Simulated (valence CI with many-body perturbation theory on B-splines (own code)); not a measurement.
Results of a calculation; reference values are marked as such.
**Hyperfine factors and g values of Og LXXVII**

Method: relativistic CI+MBPT: six valence electrons over a frozen Dirac-Fock core [Kr], radial functions for each j: 7 s, 7 p, 8 d, 6 f, 4 g, 1 h, with the one-electron correlation potential Σ1 (screened to all orders), the two-electron term Σ2, the three-electron term Σ3, Breit, model QED; selected single and double excitations, second order for the rest, scaled by the run's own slope (own B-spline code, finite nucleus).

No measured spectrum was set against this ion. As an estimate, large intervals hold to a few tenths of a per cent, small ones and those within an open d or f shell to about a per cent. Among the levels kept, up to 480 cm⁻¹ of a level comes from second order outside the variational space, and about a tenth of that is noise between levels of different J, which matters for small intervals. The list stops below the first excitations out of the core. Only levels of the ground parity were solved; by the run's estimate the other parity begins above the list, which can be wrong where configurations are misplaced. The start configuration was taken from a lighter ion of the sequence.

A/g_I is the dipole constant over the nuclear g factor μ/I (μ in nuclear magnetons, uniformly magnetised nucleus), B/Q the quadrupole constant per barn. Both hold the static response of the core; the bare values leave it out. Large factors of s and p1/2 electrons are usually good to 5 to 10 %; those of open d and f shells near neutrality can be off by tens of per cent, and small factors of p3/2, d and f electrons come from cancelling terms and can be off by a factor of two or in sign, in half-filled shells by more. B is blank for J = 1/2, where it vanishes, and for nearly pure S terms. Energies count from the lowest level. Levels with J = 0 are left out.

Levels are named by their leading jj configuration (3d3/2^4 stands for four electrons in 3d with j = 3/2), which in mixed levels can hold well under half, so a name can repeat and another be missing. Letters in brackets count levels of one name in rising energy.

| Level | E (cm⁻¹) | g | A/g_I (MHz) | A/g_I bare | B/Q (MHz/b) | B/Q bare |
| --- | --- | --- | --- | --- | --- | --- |
| (4d3/2^4 4d5/2^2) J=4 | 0 | 1.197 | 58000 | 63800 | 120000 | 113000 |
| (4d3/2^4 4d5/2^2) J=2 | 49171 | 1.206 | 57300 | 63400 | -82000 | -77400 |
| (4d3/2^3 4d5/2^3) J=3 [a] | 1583900 | 1.288 | 31000 | 37600 | -18900 | -19400 |
| (4d3/2^3 4d5/2^3) J=4 [a] | 1584300 | 1.184 | 59700 | 65100 | 135000 | 131000 |
| (4d3/2^3 4d5/2^3) J=1 [a] | 1614500 | 1.179 | 67700 | 73900 | -36400 | -33400 |
| (4d3/2^3 4d5/2^3) J=5 | 1633900 | 1.125 | 77900 | 82800 | 82000 | 79500 |
| (4d3/2^3 4d5/2^3) J=6 | 1636300 | 1.088 | 90000 | 94800 | -164000 | -159000 |
| (4d3/2^3 4d5/2^3) J=2 [a] | 1677500 | 1.013 | 110000 | 114000 | -81900 | -76800 |
| (4d3/2^3 4d5/2^3) J=3 [b] | 1688200 | 1.068 | 95500 | 100000 | -16900 | -18600 |
| (4d3/2^3 4d5/2^3) J=1 [b] | 1774300 | 1.304 | 18500 | 24200 | 88700 | 84100 |
| (4d3/2^3 4d5/2^3) J=4 [b] | 1776100 | 1.047 | 102000 | 106000 | -148000 | -143000 |
| (4d3/2^3 4d5/2^3) J=3 [c] | 1780800 | 1.050 | 101000 | 106000 | -148000 | -141000 |
| (4d3/2^3 4d5/2^3) J=2 [b] | 1786200 | 1.113 | 81600 | 86400 | 196000 | 187000 |

Run time: the calculation behind this took 11 min of wall time on one thread of Intel Xeon at 2.3 GHz. The host was shared with other jobs.
